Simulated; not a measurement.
Ionisation ladder of neptunium, from Np I to Np XXII. Each ion is in the ground configuration listed by NIST, and IE = E(next ion) - E(this ion). All-electron calculation, non-relativistic Kohn-Sham, PBE, spin-polarised, spherical densities, point nucleus; open shells are filled with parallel spins first (spin-orbit coupling, left out, can overturn this in heavy ions); relativity is left out, which matters for an element this heavy. Program: a radial shooting solver on a logarithmic mesh with Libxc functionals.

species        configuration  E (hartree)  IE, Delta-SCF (eV)  -e(HOMO) (eV)     HOMO  <r> HOMO (bohr)  IE, NIST (eV)       kind  error (eV)
Np I        [Rn] 5f4 6d1 7s2  -26335.6633               5.199          3.245  7s down             4.76          6.266       exp.      -1.067
Np II       [Rn] 5f4 6d1 7s1  -26335.4723               3.228          8.350    7s up             4.18           11.5  semi-emp.      -8.272
Np III              [Rn] 5f5  -26335.3537              27.230         20.353    5f up             1.28           19.7  semi-emp.      +7.530
Np IV               [Rn] 5f4  -26334.3530              41.885         34.344    5f up             1.22           33.8  semi-emp.      +8.085
Np V                [Rn] 5f3  -26332.8137              57.728         49.623    5f up             1.17             48     theory      +9.728
Np VI               [Rn] 5f2  -26330.6923              74.601         66.003    5f up             1.13             65     theory      +9.601
Np VII              [Rn] 5f1  -26327.9507              91.639         83.352    5f up             1.10             92     theory      -0.361
Np VIII         [Hg] 5f1 6p5  -26324.5830              104.50         98.044  6p down             1.63            107     theory        -2.5
Np IX           [Hg] 5f1 6p4  -26320.7428              117.48         110.97  6p down             1.60            121     theory        -3.5
Np X            [Hg] 5f1 6p3  -26316.4255              134.93         128.00    6p up             1.57            136     theory        -1.1
Np XI           [Hg] 5f1 6p2  -26311.4667              156.61         141.89    6p up             1.54            151     theory        +5.6
Np XII              [Hg] 6p2  -26305.7113              165.64         158.49    6p up             1.51            179     theory       -13.4
Np XIII             [Hg] 6p1  -26299.6242              179.95         172.79    6p up             1.49            196     theory       -16.1
Np XIV                  [Hg]  -26293.0113              214.52         206.82       6s             1.39            233     theory       -18.5
Np XV     [Xe] 4f14 5d10 6s1  -26285.1278              231.58         223.74    6s up             1.37            252     theory       -20.4
Np XVI        [Xe] 4f14 5d10  -26276.6174              362.99         349.81       5d            0.817            355     theory        +8.0
Np XVII        [Xe] 4f14 5d9  -26263.2779              389.57         376.22  5d down            0.808            382     theory        +7.6
Np XVIII       [Xe] 4f14 5d8  -26248.9615              416.49         402.98  5d down            0.800            408     theory        +8.5
Np XIX         [Xe] 4f14 5d7  -26233.6559              443.70         430.05  5d down            0.792            438     theory        +5.7
Np XX          [Xe] 4f14 5d6  -26217.3503              471.15         457.39  5d down            0.783            466     theory        +5.2
Np XXI         [Xe] 4f14 5d5  -26200.0358              506.52         492.22    5d up            0.775            495     theory       +11.5
Np XXII        [Xe] 4f14 5d4  -26181.4217              535.33         520.87    5d up            0.767            535     theory        +0.3

Reference values: NIST Atomic Spectra Database (exp. = measured, semi-emp. = semi-empirical, theory = theoretical value adopted there). The ionisation energy per charge of the ion left behind rises most, in proportion, at Np III ([Rn] 5f5), from 1.614 to 9.077 eV. Against the entries that are not theoretical the mean signed error is -6.7 % and the largest -71.9 %. Relativity is left out here, which matters for elements this heavy. Open shells are spherical and high-spin; term and fine-structure splittings are not resolved. Where the value falls from one ion to the next, the NIST configurations are not the lowest of this model.

Run times: 23 timed runs behind this needed 0.23 to 0.32 s of wall time each (median 0.27 s), on one thread (processor not recorded).
